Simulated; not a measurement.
Reactions of `C[O][Zr]1234([OH])([N](C)C)[CH]5[CH]1[CH]2[CH]3[CH]54`.

Computed with an electronic-structure code on PBE0-D4/def2-TZVP structures; ΔE is electronic, products minus reactants. CCSD(T)/CBS adds triple-zeta CCSD(T) − MP2 to the extrapolated MP2 energy (def2 sets, frozen cores). This one scheme is used for every species. DFT in def2-TZVPP. def2 core potentials past Kr. For Zr outer-core shells are correlated without core-valence functions, which leaves a few kJ/mol of doubt a bond. Each species was taken in one conformer, which may not be the lowest. Close contacts that the SMILES don't draw, and that count in the energies: H···Zr 2.67 Å in `C[O][Zr]1234([N](C)C)([N](C)C)[C@H]5[C@@H]1[C@@H]2[C@@H]3[C@H]54`; H···Zr 2.69 Å in `C[O][Zr]1234([CH3])([N](C)C)[C@H]5[C@@H]1[C@@H]2[C@@H]3[C@H]54`.

| reaction | ωB97X-V (kcal/mol) |
| --- | --- |
| `C[O][Zr]1234([OH])([N](C)C)[C@H]5[C@@H]1[C@@H]2[C@@H]3[C@H]54` + NH₃ → `C[O][Zr]1234([NH2])([N](C)C)[C@H]5[C@@H]1[C@@H]2[C@@H]3[C@H]54` + H₂O | 16.0 |
| `C[O][Zr]1234([OH])([N](C)C)[C@H]5[C@@H]1[C@@H]2[C@@H]3[C@H]54` + HCl → `C[O][Zr]1234([Cl])([N](C)C)[C@H]5[C@@H]1[C@@H]2[C@@H]3[C@H]54` + H₂O | -14.0 |
| `C[O][Zr]1234([OH])([N](C)C)[C@H]5[C@@H]1[C@@H]2[C@@H]3[C@H]54` + H–F → `C[O][Zr]1234([F])([N](C)C)[C@H]5[C@@H]1[C@@H]2[C@@H]3[C@H]54` + H₂O | -15.5 |
| `C[O][Zr]1234([OH])([N](C)C)[C@H]5[C@@H]1[C@@H]2[C@@H]3[C@H]54` + dimethylamine → `C[O][Zr]1234([N](C)C)([N](C)C)[C@H]5[C@@H]1[C@@H]2[C@@H]3[C@H]54` + H₂O | 15.4 |
| `C[O][Zr]1234([OH])([N](C)C)[C@H]5[C@@H]1[C@@H]2[C@@H]3[C@H]54` + CH₄ → `C[O][Zr]1234([CH3])([N](C)C)[C@H]5[C@@H]1[C@@H]2[C@@H]3[C@H]54` + H₂O | 39.7 |

**Question.** Give the CCSD(T)/CBS values in the same order. (An estimate is asked.)

**Answer.** Computed: 14.0, -15.9, -13.7, 11.5, 36.4 kcal/mol.

Largest T1 diagnostic: 0.015, for `C[O][Zr]1234([F])([N](C)C)[C@H]5[C@@H]1[C@@H]2[C@@H]3[C@H]54`.

Wall times of runs on species here (2 to 34 atoms): PBE0-D4/def2-TZVP vibrational analysis (6 runs), 0.8 to 67 s each on 2 threads; CCSD(T)/def2-TZVPP single point (12 runs), 0.25 s to 13 min each on 2 to 11 threads, plus one NVIDIA H100 GPU for 6 of the runs. The processor was AMD EPYC 7R13 (where recorded). Some hosts were shared with other jobs. The program was a development build.
